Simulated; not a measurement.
`FC(C=S)N[SiH3]`, charge 0, multiplicity 1.

Problem. Give a relaxed structure at PBE0-D4/def2-TZVP. (Estimate.)

Solution. Computed: 
Cartesian coordinates in Å:
```
F 0.4074 1.7581 -0.7530
C 0.3906 0.7869 0.2299
C -0.0089 1.3720 1.5574
S -0.7123 2.7887 1.8004
N -0.4707 -0.2872 -0.0815
Si -0.0418 -1.5807 -1.1577
H 1.4195 0.4103 0.3080
H 0.1966 0.6885 2.3845
H -1.4466 -0.0511 0.0317
H -0.9718 -2.7047 -0.8885
H -0.1210 -1.2332 -2.6017
H 1.3589 -1.9474 -0.8295
```
This is one stationary point; other conformers may exist.

Wall time of a run on this molecule (12 atoms): PBE0-D4/def2-TZVP relaxation, 56 s. It ran on one NVIDIA H100 GPU, with 2 threads of AMD EPYC 7R13. The host and GPU were shared with other jobs. The program was a development build.
